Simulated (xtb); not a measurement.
OZn (SMILES [O]=[Zn]), singlet, at a GFN2-xTB geometry (such geometries of metal compounds can be far from the true shape).

The xtb input:
```
$ xtb mol.xyz --gfn 0 --etemp 10000 --json

# file mol.xyz
2

Zn    -0.00000000    -0.00000000    -0.33822725
O      0.00000000     0.00000000     1.26835217
```

Problem. Estimate the partial charges in atom order that GFN0-xTB (xtb 6.7.1) returns for this input.

Solution. Zn1 -0.11, O2 0.11

Problem. Predict the HOMO-LUMO gap from GFN0-xTB.

Solution. 2.73 eV

Problem. What total energy (a free energy at this electronic temperature) does GFN0-xTB give?

Solution. -4.0496 Eh
